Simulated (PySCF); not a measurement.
Choosing a molecule for a target property.

All species are isolated and taken at one optimised geometry, non-relativistic unless stated. Electronic properties by PySCF.

Dipoles, sizes and rotational constants follow the conformer. The torsions of the flexible species, by atom-mapped SMILES:
- `[CH:1]#[C:2][CH2:3]/[C:4]([Br:5])=[CH:6]\[CH2:7][F:8]`: C2–C3–C4–Br5 75°, C4–C6–C7–F8 -136°
- `[O:1]=[CH:2][GeH2:3][GeH2:4][GeH3:5]`: O1–C2–Ge3–Ge4 1°, C2–Ge3–Ge4–Ge5 0°
- `[CH3:1][SiH2:2][O:3][CH:4]=[O:5]`: C1–Si2–O3–C4 179°, Si2–O3–C4–O5 0°
- `[CH3:1][C:2](=[O:3])[N:4]([GeH3:5])[GeH3:6]`: C1–C2–N4–Ge5 0°

Task: Wanted: HOMO energy below -10 eV (wB97X-D/def2-SVPD) and dipole moment above 1.8 D (wB97X-D/def2-SVPD), at PBE0-D3(BJ)/def2-SVP geometries. Which candidate meets both?
A. `[GeH3][GeH2][GeH2][CH]=O`
B. `C[SiH2]OC=O`
C. `C(/C=C(\CC#C)Br)F`
D. `C(C)(=O)[N]([GeH3])[GeH3]`

Result: B. Computed values:
```
                  species  HOMO energy  dipole moment
              C[SiH2]OC=O    -10.40 eV         2.62 D
C(C)(=O)[N]([GeH3])[GeH3]     -9.49 eV         3.23 D
        C(/C=C(\CC#C)Br)F     -9.31 eV         1.70 D
 [GeH3][GeH2][GeH2][CH]=O     -8.96 eV         1.90 D
```

Time and hardware: 4 timed runs behind this (TDDFT wB97X-D/def2-SVPD; inputs of 11 to 15 atoms) took 1.8 to 9.5 min of wall time each, on one thread of Arm Neoverse N1 (where recorded). Some hosts were shared with other jobs.
